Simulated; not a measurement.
Saddle point of C$_{2}$H$_{7}$AlS, singlet (C₂H₇AlS ([CH3][CH2][AlH][SH]) → AlHS ([AlH][S]) + C₂H₆ (CC); bonds formed: C2–H5; bonds broken: Al1–C2, S4–H5), PBE0-D4/def2-TZVP structure:

```xyz
11
angstrom
Al -1.0220 1.1674 0.6665
C 0.6974 0.0798 0.1169
C 0.1374 -1.2383 -0.4122
S -0.8956 2.6080 -0.8182
H 0.2231 1.2765 -0.5238
H -1.7447 0.5001 1.8949
H 1.6094 0.3550 -0.4238
H 1.0315 0.0059 1.1638
H -0.1858 -1.1288 -1.4500
H -0.7284 -1.5842 0.1632
H 0.8777 -2.0415 -0.3772
```

Energies are electronic, without zero-point energy. Barriers and step energies count from the start structure reached by relaxing down the imaginary mode; all methods use the PBE0-D4 structures, on which another method's saddle can fall below an end. Basis: def2-TZVPP, with def2-QZVPP for the basis limit; cores frozen in the correlated methods. B3LYP uses VWN-RPA correlation. Extrapolation: Hartree–Fock as exp(−7.88 √X), correlation as X^−2.97.

```
      method  barrier (kcal/mol)  step energy (kcal/mol)
       SPW92               31.75                   17.87
      PBE-D4               36.36                   15.85
     BLYP-D4                   ?                   14.21
   r2SCAN-D4               38.65                   17.52
      B97M-V               41.91                   16.56
     PBE0-D4               40.73                   18.25
    B3LYP-D4               43.61                   16.51
  r2SCAN0-D4               41.93                   18.93
    BHLYP-D4               49.01                   18.87
CAM-B3LYP-D4                   ?                   19.24
     wB97X-V               46.73                   20.63
     wB97M-V               45.23                   18.53
      B2PLYP               44.58                   17.52
    PBE-QIDH                   ?                   19.64
  RPA on PBE               46.09                   18.04
          HF               59.92                   20.56
         MP2               43.20                   18.11
        CCSD               48.94                   19.50
     CCSD(T)               45.81                   18.31
```

Question: Fill in the withheld barriers. (To be estimated.)

Answer: By the calculation: PBE-QIDH 43.75; CAM-B3LYP-D4 46.31; BLYP-D4 40.31 kcal/mol. Each is the energy of the saddle less that of the start structure, by the same method.

For comparison, the barrier by CCSD(T) at an estimated basis limit (MP2 extrapolated from triple and quadruple zeta, plus CCSD(T) − MP2 in triple zeta) is 44.43 kcal/mol.

The T1 diagnostic stays at or below 0.017.

Labels in which every atom is bracketed show which atoms are joined, not bond orders.

For scale, one of the runs: CCSD(T)/def2-TZVPP, 244 basis functions, launched by `dft run in.yaml --threads 4 --pin off --events-out ev --progress --plain --max-ram 9574MiB`. The run took 98 s on 4 CPU threads of an Intel Xeon (shared host), with 4.5 GiB of host memory at its peak.
